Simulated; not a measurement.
Someone proposes this structure and relaxes it. Hf3O, start arrangement: tetrahedron, atoms in the order Hf-Hf-Hf-O.

```xyz
4

Hf     0.0000     0.0000     1.7762
Hf     1.6881     0.0000    -0.5921
Hf    -0.8440     1.4619    -0.5921
O     -0.8440    -1.4619    -0.5921
```
Charge 0, spin multiplicity 1.

### Question
What does the optimisation end at, by PBE0-D3(BJ)/def2-TZVP with def2 ECPs, restricted?

### Answer
After 14 energy evaluations the energy has fallen by 112.5 kcal/mol and the atoms rearrange to a network that is three-dimensional, 6 bonds (3 Hf with 3 neighbours, 1 O with 3 neighbours). Against the start: Newly counted as bonds: Hf1–O4 (2.91 → 1.91 Å), Hf2–O4 (2.92 → 2.20 Å), Hf3–O4 (2.92 → 2.20 Å). The end point (Cs): first-order saddle, 112i cm⁻¹. The lowest imaginary mode moves mainly O4. The symmetry of the start probably held the run here.
Followed downhill from there, the structure relaxes by a further 0.85 kcal/mol and now the bonds are those of the previous point: three-dimensional, 6 bonds (3 Hf with 3 neighbours, 1 O with 3 neighbours) (now against before: Hf–O 1.91/2.03/2.48 against 1.91/2.20 Å; sorted bond angles differing by up to 9°; Hf–Hf–Hf–O torsions 48/54/81° against 49/65°). The end point (C1): minimum.

Final geometry:
```xyz
4

Hf    -0.2312    -0.2534     1.5741
Hf     1.4298    -0.0919    -0.7503
Hf    -0.7876     1.3129    -0.6671
O     -0.2532    -1.0586    -0.1568
```

Another start of this set ends 20.5 kcal/mol lower at this level (three-dimensional, 5 bonds (1 Hf with 2 neighbours, 2 Hf with 3 neighbours, 1 O with 2 neighbours); Cs). Spin–orbit coupling is left out, which matters for heavy atoms. The multiplicity was held at 1; other spin states were not compared, and one may lie lower. Bonds are judged by distance (1.2 times the sum of covalent radii, 1.32 for bridging hydrogen, 1.5 where pieces are held stiffly; atoms across a flat four-ring of two O, N, S or halogen bridges, and doubly bridged s-block atoms, are not joined).
